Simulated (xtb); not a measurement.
CeCl3, doublet, geometry from GFN2-xTB (such geometries of metal compounds can be far from the true shape) (GFN-xTB holds cerium's one 4f electron, the unpaired one, in the core; the valence electrons left are even in number, so the run doesn't treat the doublet's open shell explicitly).

The xtb input:
```
$ xtb mol.xyz --gfn 2 --uhf 1 --vomega --json

# file mol.xyz
4

Ce    -0.19997989     0.17171609     0.49563807
Cl    -1.58911817    -1.32918991    -0.90375976
Cl     0.35878579     1.86556014    -1.22465596
Cl     1.91261672    -1.12222513     0.43741526
```

Q: What does this run give for the vertical ionisation energy (with the method's empirical shift), vertical electron affinity (with the method's empirical shift)?

A: 
```
Item                                                              Value
--------------------------------------------------------------  -------
vertical ionisation energy (with the method's empirical shift)  9.66 eV
vertical electron affinity (with the method's empirical shift)  2.37 eV
```
